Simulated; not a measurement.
Isomers of CH$_{5}$FNSi, relaxed with PBE0-D4/def2-TZVP; electronic energies, one conformer each and not always the lowest. Functionals use def2-TZVPP; CBS adds triple-zeta CCSD(T) − MP2 to the MP2 limit of def2-TZVPP and def2-QZVPP.

Question: Order them by energy at frozen-core CCSD(T)/CBS, lowest first. (An estimate is asked.)
A. `[CH2][SiH](N)F`•
B. `C[SiH]([NH])F`•
C. `C[Si](N)F`•
D. `C[N][SiH2]F`•

Answer: C (0.0 kJ/mol), A (27.7 kJ/mol), B (78.4 kJ/mol), D (148.4 kJ/mol).

Question: How do PBE0-D4, ωB97M-V, MP2/CBS(def2), r2SCAN-D4 place them (kJ/mol, against `C[Si](N)F`•)? (Estimate.)

Answer: the program gave:
```tsv
isomer	PBE0-D4	ωB97M-V	MP2/CBS(def2)	r2SCAN-D4
`C[N][SiH2]F`•	148.1	139.7	175.1	144.5
`C[SiH]([NH])F`•	82.3	70.6	99.9	76.5
`[CH2][SiH](N)F`•	38.3	25.8	37.3	32.6
```

Wall times of runs on species here: CCSD(T)/def2-TZVPP single point (4 runs), 2.9 to 3.7 min each. They ran on 4 threads of Arm Neoverse V1 or Arm Neoverse V2. Shared hosts; development build.
